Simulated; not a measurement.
Reactions of CH₈AlGaOSi, SMILES `[CH3][AlH][O][SiH2][GaH2]`.

Gas-phase electronic energies from the program, PBE0-D4/def2-TZVP geometries. CBS: MP2 limit from def2 TZ/QZ plus the TZ coupled-cluster correction, frozen cores. This one scheme is used for every species. Double bonds are as drawn, so ΔE can hold a change between cis and trans. DFT in def2-TZVPP. B3LYP here is the variant with VWN-RPA as its local correlation; programs differ in this. For Ga, Se outer-core shells are correlated without core-valence functions, which leaves a few kJ/mol of doubt a bond. Scalar relativity is left out up to krypton. One conformer a species, not always the lowest. Close contacts that the SMILES don't draw, and that count in the energies: Ga···Cl 2.76 Å in `ClC[SiH2][GaH2]`.

```tsv
reaction	PBE0-D4 (kJ/mol)	B3LYP-D4 (kJ/mol)	B2PLYP (kJ/mol)	CCSD(T)/CBS(def2) (kJ/mol)
`[CH3][AlH][O][SiH2][GaH2]` + `F[SiH](F)F` → `F[SiH2][GaH2]` + `[CH3][AlH][O][SiH](F)F`	-13	-13	-14	-13
`[CH3][AlH][O][SiH2][GaH2]` + `B/C=C/O[SiH3]` → `B/C=C\O[SiH2][GaH2]` + `[CH3][AlH][O][SiH3]`	10	10	11	10
`[CH3][AlH][O][SiH2][GaH2]` + acetic acid → `O=[C](O)[GaH2]` + `[CH3][AlH][O][SiH2]C`	5	-3	-7	-6
`[CH3][AlH][O][SiH2][GaH2]` + H₂Se → `[GaH2][SeH]` + `[CH3][AlH][O][SiH3]`	-107	-110	-118	-115
`[CH3][AlH][O][SiH2][GaH2]` + `[SiH3]BCl` → `Cl[BH][GaH2]` + `[CH3][AlH][O][SiH2][SiH3]`	4	6	8	3
`[CH3][AlH][O][SiH2][GaH2]` + `BCCl` → `ClC[SiH2][GaH2]` + `B[O][AlH][CH3]`	-49	-43	-42	-46
`[CH3][AlH][O][SiH2][GaH2]` + `N[SiH](F)F` → `N[SiH2][GaH2]` + `[CH3][AlH][O][SiH](F)F`	-13	-11	-13	-15
`[CH3][AlH][O][SiH2][GaH2]` + `BS[SiH2]C` → `C[SiH2]S[SiH2][GaH2]` + `B[O][AlH][CH3]`	-26	-22	-12	-21
`[CH3][AlH][O][SiH2][GaH2]` + `N=C(N)[SiH3]` → `N=[C](N)[GaH2]` + `[CH3][AlH][O][SiH2][SiH3]`	0	2	3	-2
`[CH3][AlH][O][SiH2][GaH2]` + PH₃ → `P[SiH2][GaH2]` + `[CH3][AlH][OH]`	62	79	80	74
```

Largest T1 diagnostic: 0.017, for `O=[C](O)[GaH2]`.

Wall times of runs on species here (3 to 14 atoms): PBE0-D4/def2-TZVPP single point (27 runs), 0.56 to 6.5 s each on 2 to 4 threads, plus one NVIDIA H100 GPU for 3 of the runs; PBE0-D4/def2-TZVP vibrational analysis (23 runs), 4.5 s to 4.4 min each on 2 to 4 threads, plus one NVIDIA H100 GPU for 3 of the runs. They ran on various AMD EPYC, Arm Neoverse and Intel Xeon processors (where recorded). Some hosts and some GPUs were shared, and the program was a development build.
